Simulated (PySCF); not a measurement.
Match the calculated data to a structure.

All candidates are C2H10FNSi2.

| technique | computed result |
| --- | --- |
| UV, strongest line | among the 8 lowest singlet transitions: S5 at 7.20 eV (172 nm, f = 0.103) [TDDFT CAM-B3LYP/def2-SVPD] |
| 13C NMR | chemical shifts (computed TMS as zero) by class: 38.5 (2 C) ppm [GIAO PBE0/pcSseg-1] |
| 1H NMR | chemical shifts (computed TMS as zero) by class: 5.68 (1 H), 3.37 (3 H), 2.61 (6 H) ppm [GIAO PBE0/pcSseg-1] |
| Dipole | 2.08 D [CAM-B3LYP/def2-SVPD] |
| Triplet | lowest triplet excitation (Tamm–Dancoff): 5.02 eV [TDA CAM-B3LYP/def2-SVPD] |
| Rotational structure | rotational constants A, B, C: 3.004, 1.626, 1.147 GHz [GFN2-xTB] |
| UV, first state | lowest singlet excitation: 5.39 eV (230 nm, f = 0.014) [TDDFT CAM-B3LYP/def2-SVPD] |

Gas-phase values; electronic properties from PySCF, density fitting. Levels stand in brackets. Geometry: GFN2-xTB, one conformer, isolated molecule. NMR values are class means; diastereotopic atoms form classes of their own.

Question: Which candidate is it?
A. `CN(C)[Si@H](F)[SiH3]`
B. `C[SiH2]C[Si@H](N)F`
C. `CCN([SiH3])[SiH2]F`

Answer: A. It is `CN(C)[Si@H](F)[SiH3]`. Numbering: `[CH3:1][N:2]([CH3:3])[Si@H:4]([F:5])[SiH3:6]`. Its formula, C2H10FNSi2, gives 0 degrees of unsaturation, so no ring and no π bond. 2 carbons fall into 1 class: N-methyl carbon [C1/C3] (38.5 ppm, 2 C). Hydrogen classes from least to most shielded: 1 H on a fluorine-bound silicon, Si4 (5.68 ppm), 3 H on an SiH3 silicon, Si6 (3.37 ppm), 6 H on 2 N-methyl carbons, C1/C3 (2.61 ppm, a mean of values up to 1.0 ppm apart in this geometry). The optimised geometry has point group C1 and is an asymmetric top.

The others, at the same levels:
- `C[SiH2]C[Si@H](N)F` fails: it has 2 carbon classes against 1; its computed 13C shifts are 0.0 (1 C), -5.4 (1 C) ppm, 1H shifts are 5.64 (1 H), 4.56 (1 H), 4.39 (1 H), 0.57 (2 H), 0.34 (3 H), -0.09 (1 H), -0.32 (1 H) ppm and lowest singlet excitation is 6.82 eV (182 nm, f = 0.031) (against 5.39 eV).
- `CCN([SiH3])[SiH2]F` fails: it has 2 carbon classes against 1; its computed 13C shifts are 45.2 (1 C), 21.1 (1 C) ppm, 1H shifts are 5.24 (2 H), 4.81 (3 H), 3.10 (2 H), 1.15 (3 H) ppm and lowest singlet excitation is 6.13 eV (202 nm, f = 0.008) (against 5.39 eV).

Each candidate is one conformer, not necessarily the lowest. Dipoles, sizes and rotational constants follow the conformer. The torsions of the flexible species, by atom-mapped SMILES:
- `[CH3:1][N:2]([CH3:3])[Si@H:4]([F:5])[SiH3:6]`: C1–N2–Si4–F5 164°
- `[CH3:1][SiH2:2][CH2:3][Si@H:4]([NH2:5])[F:6]`: C1–Si2–C3–Si4 65°, Si2–C3–Si4–N5 61°, H–N5–Si4–C3 54°, H–N5–Si4–C3 -165°
- `[CH3:1][CH2:2][N:3]([SiH3:4])[SiH2:5][F:6]`: C1–C2–N3–Si4 -81°, C2–N3–Si5–F6 166°

Wall time of the runs with 16 atoms in the input: PBE0/pcSseg-1 NMR shielding (3 runs), 29 to 42 s each; TDDFT CAM-B3LYP/def2-SVPD (3 runs), 52 to 79 s each. They ran on one thread of Arm Neoverse N1 or Arm Neoverse V1. This isn't a like-for-like benchmark. The hosts were shared with other jobs.
